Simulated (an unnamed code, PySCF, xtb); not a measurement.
Energy difference R1 → P1, each structure at its B3LYP-D3(BJ)/def2-TZVP stationary point, reached from a drawn start; harmonic modes at that level show minima.
R1, BFH6OSn (SMILES B[O][SnH3].F) (charge 0, multiplicity 1, Z-matrix in Å and degrees):
```
O
B 1 1.3466
H 2 1.1959 1 118.09
H 2 1.2007 3 121.56 1 180.00
H 1 1.6373 2 126.97 3 0.01
F 5 0.9512 1 162.66 2 -179.99
Sn 1 2.0328 2 127.65 3 -179.99
H 7 1.6986 1 103.60 2 -119.96
H 7 1.6987 8 114.85 1 112.25
H 7 1.7039 8 114.39 9 135.20
```
P1, BFH6OSn (SMILES BO.[F][SnH3]) (charge 0, multiplicity 1):
```xyz
10

Sn    -1.089    -0.920    -1.036
H     -1.226    -2.182    -2.180
H     -1.193     0.633    -1.715
H     -2.033    -1.184     0.355
F      0.767    -1.122    -0.444
B      1.271     0.993     0.714
H      1.465     1.509    -0.341
H      2.147     0.536     1.382
O     -0.004     1.070     1.198
H     -0.104     0.668     2.067
```

```tsv
level	reaction energy (meV)
GFN1-xTB	-484.6
HF/def2-SVPD	-221.0
HF/def2-TZVPPD	-223.5
HF/def2-QZVPPD	-231.1
SVWN5/def2-TZVPPD	-18.3
PBE/def2-TZVPPD	-93.8
PBE-D3(BJ)/def2-TZVPPD	-93.0
BLYP/def2-TZVPPD	-105.5
BLYP-D3(BJ)/def2-TZVPPD	-101.5
BLYP-D4/def2-TZVPPD	-110.5
revPBE/def2-TZVPPD	-99.3
revPBE-D3(BJ)/def2-TZVPPD	-99.3
revPBE-D4/def2-TZVPPD	-109.6
r2SCAN/def2-TZVPPD	-168.9
B3LYP-D3(BJ)/def2-TZVPPD	-109.0
B3LYP-D4/def2-TZVPPD	-115.8
PBE0-D3(BJ)/def2-TZVPPD	-99.3
PBE0-D4/def2-TZVPPD	-101.5
BHLYP/def2-TZVPPD	-146.4
BHLYP-D3(BJ)/def2-TZVPPD	-138.7
BHLYP-D4/def2-TZVPPD	-144.7
M06-2X/def2-TZVPPD	-180.1
CAM-B3LYP/def2-TZVPPD	-122.6
CAM-B3LYP-D3(BJ)/def2-TZVPPD	-120.7
CAM-B3LYP-D4/def2-TZVPPD	-123.5
wB97X-V/def2-TZVPPD	-165.0
wB97M-V/def2-TZVPPD	-163.5
B2PLYP/def2-TZVPPD	-120.9
B2PLYP-D3(BJ)/def2-TZVPPD	-117.2
B2PLYP-D4/def2-TZVPPD	-122.2
MP2/def2-SVPD	-114.0
MP2/def2-TZVPPD	-104.3
MP2/def2-QZVPPD	-115.8
SCS-MP2/def2-SVPD	-149.7
SCS-MP2/def2-TZVPPD	-140.3
SCS-MP2/def2-QZVPPD	-150.0
CCSD/def2-TZVPPD	-146.9
CCSD(T)/def2-SVPD	-146.5
CCSD(T)/def2-TZVPPD	-132.2
MP2/CBS(def2-TZVPPD, def2-QZVPPD) + ΔCCSD(T)/def2-TZVPPD	-146.4
```

P less R. No zero-point or thermal terms; no spin–orbit coupling. One arrangement of each flexible species, with no search for the lowest. No counterpoise correction.

Frozen-core correlation throughout. In cc and def2 sets filled d and f shells under p-block atoms count as core. CBS(a, b) extrapolates the correlation energy as X⁻³ and adds the Hartree–Fock energy of set b.

Run with the unnamed code (Gaussian orbitals); PySCF for M06-2X and the D3/D4 terms; xtb for the GFN methods. Each number belongs to the level named beside it. Elements past Kr take the def2 small-core potentials, without spin–orbit coupling.

The unnamed code is a program for electronic structure.
